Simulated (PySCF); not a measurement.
Two species compared at the same levels of theory.

First species: C₇H₁₃PS.
Z-matrix (Å and degrees, GFN2-xTB geometry), rows numbered from 1:
```
C 
P   1  1.8380
S   2  1.9354  1  114.23
C   2  1.8274  1  103.93  3   126.64
C   4  1.5009  2  117.33  1   -94.49
C   5  1.4896  4   60.27  2  -106.17
C   2  1.8279  1  103.32  3  -126.16
C   7  1.5016  2  116.55  1    86.28
C   8  1.4900  7   60.21  2   107.39
H   1  1.0878  2  111.56  3  -179.22
H   1  1.0899  2  108.03  3    59.84
H   1  1.0896  2  108.32  3   -58.00
H   4  1.0838  2  115.06  1    52.37
H   5  1.0797  4  118.17  6  -109.40
H   5  1.0817  4  117.29  6   107.31
H   6  1.0814  4  117.15  5  -107.30
H   6  1.0794  4  118.35  5   109.49
H   7  1.0840  2  115.05  1   -59.51
H   8  1.0820  7  117.20  9  -107.25
H   8  1.0798  7  118.35  9   109.45
H   9  1.0817  7  117.23  8   107.30
H   9  1.0797  7  118.26  8  -109.43
```

Second species: C8H17P.
InChI=1S/C8H17P/c1-6-8(4,5)9-7(2)3/h6H2,1-5H3

Levels: PBE0/pcSseg-1 for dipole moment, HOMO energy, LUMO energy and HOMO–LUMO gap; GFN2-xTB for rotational constant A and rotational constant C. Geometries: GFN2-xTB. Each structure is a single optimised conformer of the isolated species, non-relativistic unless stated; the electronic structure was computed with PySCF and density fitting.

The conformers computed, where there is a choice (atom-mapped SMILES and torsion angles):
- `[CH3:1][P:2](=[S:3])([CH:4]1[CH2:5][CH2:6]1)[CH:7]1[CH2:8][CH2:9]1`: C1–P2–C4–C5 -94°, C1–P2–C7–C8 86°
- `[CH3:1][CH2:2][C:3]([CH3:4])([CH3:5])[P:6]=[C:7]([CH3:8])[CH3:9]`: C1–C2–C3–C4 59°, C2–C3–P6–C7 -61°

```csv
property,column X,column Y
dipole moment,4.34 D,1.69 D
HOMO energy,-6.47 eV,-6.58 eV
LUMO energy,0.93 eV,-1.12 eV
HOMO–LUMO gap,7.40 eV,5.46 eV
rotational constant A,1.581 GHz,1.879 GHz
rotational constant C,0.888 GHz,0.868 GHz
```

(1) Which column belongs to which species?

(2) How does each property change from the first species to the second?

Answers

(1) Column X is the first species and column Y the second. The first has 22 atoms and 86 electrons, the second 26 and 80.

(2) dipole moment -2.65 D; HOMO energy -0.11 eV; LUMO energy -2.05 eV; HOMO–LUMO gap -1.94 eV; rotational constant A +0.298 GHz; rotational constant C -0.020 GHz.

On the first: The dipole equals about 14.5 × 10⁻³⁰ C·m (1 D = 3.33564 × 10⁻³⁰ C·m).

On the second: The dipole matches unit charges of opposite sign 0.35 Å apart (1 e·Å = 4.8032 D).

Timing: of two timed runs behind this (PBE0/pcSseg-1 NMR shielding; inputs of 22 to 26 atoms), the shorter took 47 s of wall time and the longer 63 s, on one thread of Arm Neoverse V1 or Arm Neoverse V2. The hosts were shared, so the times are rough.
